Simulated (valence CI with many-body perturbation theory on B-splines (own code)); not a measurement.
The numbers below are computed, except where a source is named.
**Es LXXXVII: input, log and results**

Method: valence CI with perturbative core correlation (CI+MBPT): three valence electrons over a frozen Dirac-Fock core [Ne], radial functions for each j: 11 s, 11 p, 9 d, 7 f, 5 g, 2 h, 1 i, with the one-electron correlation potential Σ1 (screened to all orders), the two-electron term Σ2, the three-electron term Σ3, Breit, model QED; selected single and double excitations, second order for the rest (own B-spline code, finite nucleus).

Command, and the settings that its task file holds:

```sh
python run_cv.py task.json out
```

```
atom Es  Z=99  mass_number=252  rms_radius_fm=5.8505
core [Ne]
valence 3s2 3p1
avg = 1
basis = L
breit = 1
cap = 40000
capref = 1200
cscale = 1
de = 0.0
dress = 0
eps = 2e-08
h = 0.27
hh = 1
l2 = 3
lcore = 6
maxit = 60
n2 = 5
natural = 1
nlev = 60
nno = [7, 7, 6, 5, 4, 2, 1]
nroot = 26
nsp = [4, 4, 3, 2, 1, 0, 0]
pt2 = 1
qed = 1
rpa = 1
s1 = 1
s2 = 1
s3 = 1
screen = 1
tol = 2e-05
```

(1) Roughly how long does this run take on one core of AMD EPYC 7B13 (Zen 3), and how much memory?

Log. The first blocks belong to the next ion, which gives the ionisation energy. Fields: 2J, parity (1 odd), roots, reference size, generating configurations, candidates as configurations/state functions, variational space P, stored matrix elements, Davidson steps; e2 is the range of second-order energies in hartree. The first line gives the box (bohr), its intervals, the orbitals and the steps of their self-consistent field. Window is the range of levels sought, series limit the energy at which the first omitted orbital would enter, core excitation an estimate of the first excitation out of the core, left out the lowest levels not solved, and shifts from estimates the range by which levels moved from their first estimate, all in cm⁻¹.

```
rmax 1.3 intervals 53 orbitals 81 references ['3s2 3p', '3s2 3d', '3s 3p2', '3s 3p 3d', '3p3'] scf 2 t 0.9
2J=0 par=0 roots 2 ref 20 generators 2 cand 362/362 P 375/375 nnz 0 it 0
2J=0 par=0 roots 2 ref 20 generators 4 cand 7/7 P 380/380 nnz 0 it 0
   second order: generators 4 cand 2/2 e2 -0.00000 -0.00000
reference levels 745, estimated 121, window 34512997 1/cm; series limit 88886385, core excitation 120060004
2J=1 par=1 roots 8 ref 59 generators 8 cand 3578/5466 P 3824/5763 nnz 4.4e+06 it 4
2J=1 par=1 roots 8 ref 59 generators 9 cand 1468/2262 P 4457/6800 nnz 6e+06 it 4
   second order: generators 11 cand 1960/3072 e2 -0.00001 -0.00000
2J=1 par=0 roots 9 ref 65 generators 8 cand 3569/5471 P 4119/6307 nnz 5.3e+06 it 4
2J=1 par=0 roots 9 ref 65 generators 12 cand 1204/1729 P 4660/7143 nnz 6.8e+06 it 4
   second order: generators 13 cand 1853/2842 e2 -0.00000 -0.00000
2J=3 par=1 roots 12 ref 93 generators 10 cand 5425/11394 P 3858/8000 nnz 8.5e+06 it 6
2J=3 par=1 roots 12 ref 93 generators 13 cand 2810/5987 P 5433/11656 nnz 1.8e+07 it 6
   second order: generators 14 cand 1235/2331 e2 -0.00001 -0.00000
2J=3 par=0 roots 13 ref 100 generators 9 cand 5428/11362 P 3786/8000 nnz 8.6e+06 it 5
2J=3 par=0 roots 13 ref 100 generators 11 cand 2893/5961 P 5653/12147 nnz 1.9e+07 it 5
   second order: generators 15 cand 1026/1814 e2 -0.00000 -0.00000
2J=5 par=0 roots 12 ref 99 generators 9 cand 5992/14147 P 3483/8000 nnz 8.7e+06 it 5
2J=5 par=0 roots 12 ref 99 generators 12 cand 3703/8745 P 5736/13858 nnz 2.5e+07 it 5
   second order: generators 14 cand 2884/7379 e2 -0.00001 -0.00000
2J=5 par=1 roots 10 ref 87 generators 7 cand 6024/14134 P 3512/7998 nnz 8.7e+06 it 5
2J=5 par=1 roots 10 ref 87 generators 10 cand 3627/8723 P 5413/13056 nnz 2.2e+07 it 5
   second order: generators 12 cand 3198/8169 e2 -0.00001 -0.00000
2J=7 par=1 roots 5 ref 63 generators 4 cand 5697/13865 P 3405/8000 nnz 9e+06 it 4
2J=7 par=1 roots 5 ref 63 generators 7 cand 3409/8427 P 4683/11365 nnz 1.8e+07 it 4
   second order: generators 9 cand 3613/10257 e2 -0.00002 -0.00001
2J=9 par=1 roots 2 ref 33 generators 3 cand 4695/11404 P 2655/5904 nnz 5.1e+06 it 4
2J=9 par=1 roots 2 ref 33 generators 3 cand 3222/8033 P 3469/8028 nnz 9.3e+06 it 4
   second order: generators 4 cand 2408/5909 e2 -0.00002 -0.00001
2J=7 par=0 roots 6 ref 68 generators 4 cand 5662/13819 P 3275/8000 nnz 9.4e+06 it 5
2J=7 par=0 roots 6 ref 68 generators 6 cand 3549/8385 P 4828/12027 nnz 2e+07 it 5
   second order: generators 11 cand 4846/14017 e2 -0.00001 -0.00000
2J=9 par=0 roots 3 ref 41 generators 3 cand 4671/11417 P 2888/6780 nnz 7.7e+06 it 4
2J=9 par=0 roots 3 ref 41 generators 4 cand 3029/7177 P 3679/8747 nnz 1.2e+07 it 4
   second order: generators 6 cand 3682/10242 e2 -0.00001 -0.00000
left out: unestimated 51472893, estimated 37047699, shifts from estimates -29 to 27
operators 0.9
```

The Davidson iterations converged.

The last digits are not significant, and no measured levels were compared; by estimate large intervals hold to a few tenths of a per cent, small ones and those within an open d or f shell to about a per cent.

| Quantity | Value |
| --- | --- |
| Valence energy | -1585.697 hartree |
| Ionisation energy | 14027 eV (NIST: 14030 ± 240 eV (theoretical)) |
| Reference configurations for the orbitals | 3s2 3p, 3s2 3d, 3s 3p2, 3s 3p 3d, 3p3 |
| Radial orbitals | 81 |
| Box radius | 1.317 bohr |
| Largest variational space | 13858 |
| Lowest levels | (3s^2 3p1/2) J=1/2 0.0, (3s 3p1/2^2) J=1/2 276.4, (3s^2 3p3/2) J=3/2 1539.6, (3s 3p1/2 3p3/2) J=3/2 [a] 1768.1, (3s 3p1/2 3p3/2) J=5/2 1795.7, (3s 3p1/2 3p3/2) J=3/2 [b] 1817.5, (3s 3p1/2 3p3/2) J=1/2 1839.8, (3s^2 3d3/2) J=3/2 1888.5, (3s 3p1/2 3d3/2) J=3/2 [a] 2070.0, (3s 3p1/2 3d3/2) J=5/2 2100.0, (3p1/2^2 3p3/2) J=3/2 2100.1, (3s 3p1/2 3d3/2) J=1/2 2142.2, (3s 3p1/2 3d3/2) J=3/2 [b] 2162.2, (3s^2 3d5/2) J=5/2 2179.1 eV |

Levels are named by their leading jj configuration (3d3/2^4 stands for four electrons in 3d with j = 3/2), which in mixed levels can hold well under half, so a name can repeat and another be missing. Letters in brackets count levels of one name in rising energy.

Answers

(1) 95 s on 1 thread of AMD EPYC 7B13 (Zen 3) (shared host), peak memory 0.64 GiB.
